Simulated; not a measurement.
Reaction (substitution at a C–Al bond): `[AlH2][CH]1O[SiH2]1` + HBr → `BrC1O[SiH2]1` + `[AlH3]`

Program: an electronic-structure code. Geometries: PBE0-D4/def2-TZVP. ΔE: electronic, gas phase. CBS: MP2 limit from def2 TZ/QZ plus the TZ coupled-cluster correction, frozen cores. This one scheme is used for every species. DFT in def2-TZVPP. For Br outer-core shells are correlated without core-valence functions, which leaves a few kJ/mol of doubt a bond. Scalar relativity is left out up to krypton.

`[AlH2][CH]1O[SiH2]1`:

```xyz
9

Al   -0.665    0.232   -1.613
C    -0.669    0.009    0.309
O    -0.064    1.078    1.166
Si    0.922   -0.247    1.169
H     0.285    1.321   -2.263
H    -1.530   -0.772   -2.487
H    -1.504   -0.479    0.821
H     2.223   -0.115    0.477
H     1.002   -1.027    2.421
```

HBr:

Cartesian coordinates in Å:
```
Br -0.437 -0.558 -0.051
H 0.437 0.558 0.051
```

`BrC1O[SiH2]1`:

Z-matrix (Å, degrees):
```
C
O 1 1.428
Si 1 1.806 2 61.2
Br 1 1.934 2 114.5 3 113.5
H 1 1.085 2 114.2 3 -120.8
H 3 1.475 1 120.1 2 100.6
H 3 1.477 1 122.9 2 -96.7
```

`[AlH3]`:

Z-matrix (Å, degrees):
```
Al
H 1 1.586
H 1 1.586 2 120.0
H 1 1.586 2 120.0 3 -179.9
```

(1) Is it downhill or uphill in electronic energy at CCSD(T)/CBS, and by how much? (An estimate is asked.)

(2) What do these levels give: PBE0-D4, PBE-QIDH, BLYP, PBE0, r2SCANh, LC-ωPBE? (Estimate.)

Largest T1 diagnostic among the species: 0.014.

Answers

(1) The program gave: Uphill: ΔE = +14.3 kcal/mol.

(2) Computed: PBE0-D4 13.6, PBE-QIDH 13.8, BLYP 12.5, PBE0 13.6, r2SCANh 14.2, LC-ωPBE 14.1 kcal/mol.

From BLYP to BHLYP (50 % exact exchange), in def2-TZVPP and without D4, ΔE moves by +0.9 kcal/mol. In def2-TZVPP, CCSD(T) changes the Hartree–Fock value by +1.6 kcal/mol (the triples alone add −0.0 kcal/mol) and MP2 changes it by +1.3 kcal/mol.

Wall-clock times of runs on species here (2 to 9 atoms): PBE0-D4/def2-TZVPP single point (4 runs), 0.35 to 3.8 s each; LC-wPBE/def2-TZVPP single point (3 runs), 0.55 to 3.6 s each; PBE0-D4/def2-TZVP relaxation (4 runs), 1.1 to 43 s each; CCSD(T)/def2-TZVPP single point (4 runs), 0.85 to 87 s each; PBE0-D4/def2-TZVP vibrational analysis (4 runs), 3.5 s to 2.5 min each. They ran on 2 threads of various AMD EPYC and Arm Neoverse processors (where recorded). Some hosts were shared, and the program was a development build.
